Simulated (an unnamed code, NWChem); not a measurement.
**Ligand exchange: InH2(SH) + C2H6Si → SiH3(InH2) + C2H4S**

Species: InH2(SH), singlet; C2H6Si (vinylsilane) `C=C[SiH3]`, singlet; SiH3(InH2), singlet; C2H4S `C=CS`, singlet. The partners trade SH for SiH3: In–SH and C–SiH3 bonds give way to In–SiH3 and C–SH.

Shapes, held fixed at every level: PBE0-D4/def2-TZVP. Flexible molecules stand in one conformer, not always the lowest. Programs: the unnamed code. Electronic energies: no zero-point or thermal term.

```json
{"level": "HF/def2-TZVPP", "kind": "Hartree–Fock", "ΔE (kJ/mol)": "+127.5", "less CCSD(T)/def2-TZVPP": "+13.0", "core time (sum over the molecules)": "–"}
{"level": "B3LYP-D4/def2-TZVPP", "kind": "global hybrid", "ΔE (kJ/mol)": "+109.2", "less CCSD(T)/def2-TZVPP": "-5.3", "core time (sum over the molecules)": "17 s"}
{"level": "PBE0-D4/def2-TZVPP", "kind": "global hybrid", "ΔE (kJ/mol)": "+102.3", "less CCSD(T)/def2-TZVPP": "-12.2", "core time (sum over the molecules)": "12 s"}
{"level": "wB97M-V/def2-TZVPP", "kind": "range-separated hybrid", "ΔE (kJ/mol)": "+113.0", "less CCSD(T)/def2-TZVPP": "-1.5", "core time (sum over the molecules)": "41 s"}
{"level": "wB97X-V/def2-TZVPP", "kind": "range-separated hybrid", "ΔE (kJ/mol)": "+110.4", "less CCSD(T)/def2-TZVPP": "-4.1", "core time (sum over the molecules)": "33 s"}
{"level": "B2PLYP/def2-TZVPP", "kind": "double hybrid", "ΔE (kJ/mol)": "+114.1", "less CCSD(T)/def2-TZVPP": "-0.4", "core time (sum over the molecules)": "20 s"}
{"level": "CCSD(T)/def2-TZVPP", "kind": "coupled cluster or CI", "ΔE (kJ/mol)": "+114.5", "less CCSD(T)/def2-TZVPP": "0.0", "core time (sum over the molecules)": "1.9 min"}
```

The highest level, CCSD(T)/def2-TZVPP, gives ΔE = +114.5 kJ/mol; the levels span +102.3 to +127.5. The column of differences is taken from that level and isn't an error. No measured value is set beside it here. For atoms past krypton def2 sets carry core potentials with scalar relativity. Correlated rows may include outer-core shells of In, which these sets cover unevenly. Core time is wall time times threads, on shared x86 and Arm servers, and rough.

Timing: 27 timed runs behind this (inputs of 5 to 9 atoms), on 1 to 2 threads of AMD EPYC 7R13 or Intel Xeon at 2.3 GHz (where recorded). Of these: PBE0-D4/def2-TZVPP single point in the unnamed code (4 runs), 1.1 to 1.9 s each on 2 threads; wB97X-V/def2-TZVPP single point in the unnamed code (4 runs), 3.2 to 5.5 s each on 2 threads; wB97M-V/def2-TZVPP single point in the unnamed code (4 runs), 4.2 to 6.5 s each on 2 threads; PBE0-D4/def2-TZVP vibrational analysis in the unnamed code (2 runs), 27 to 65 s each on 2 threads. Each time covers all that its run computed. Some hosts were shared, so the times are rough. The unnamed code was a development build.
